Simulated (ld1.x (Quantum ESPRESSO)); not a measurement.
## BP86 TM dataset for iridium, scalar-relativistic all-electron reference.

- Element: iridium (Ir)
- Generator: ld1.x (Quantum ESPRESSO) 7.5
- Type: norm-conserving Troullier–Martins (Kleinman–Bylander form)
- Functional: BP86
- Relativity: scalar-relativistic
- Frozen core: [Kr] 4d10
- Valence charge: 31
- Reference configuration: 4f14 5s2 5p6 5d7 6s1.75 6p0.25
- Partial waves: 5s (bound): rc 0.40 bohr; 5p (bound): rc 1.90 bohr; 5d (bound): rc 2.20 bohr; 4f (bound): rc 1.00 bohr
- Local potential: all-electron potential smoothed inside 0.65 bohr (lloc = -1)
- Core correction: a·sin(br)/r model core inside 0.40 bohr

Occupied shells without a wave of their own: 6p, 6s. They enter only through the test configuration that unscreens the potential, and ld1.x also counts them in the model core charge.

All-electron outer shells of the reference configuration (BP86, scalar-relativistic, ld1.x):

```
shell  level (eV)  outermost node (bohr)  outermost maximum (bohr)
   4p     -497.54                   0.23                      0.42
   4d     -291.64                   0.21                      0.42
   5s      -98.67                   0.50                      0.89
   4f      -62.86                      –                      0.39
   5p      -55.35                   0.54                      1.01
   5d       -7.75                   0.59                      1.29
   6s       -6.86                   1.17                      2.38
   6p       -1.57                   1.39                      3.43
```

(1) Does the generator finish with these settings?

Answers

(1) No. ld1.x (Quantum ESPRESSO) 7.5 stopped with "run_pseudo: Errors in PS-KS equation": the pseudo-atom solver did not find the valence states with the expected number of nodes, which is the usual sign of a ghost state. The 5s radius of 0.40 bohr lies inside the outermost node of the all-electron wave at 0.50 bohr. Before that it printed "Warning: n=1, l=0 expected 0 nodes, found 1".

Timing: the run behind this lasted 0.93 s of wall time on one thread (processor not recorded).
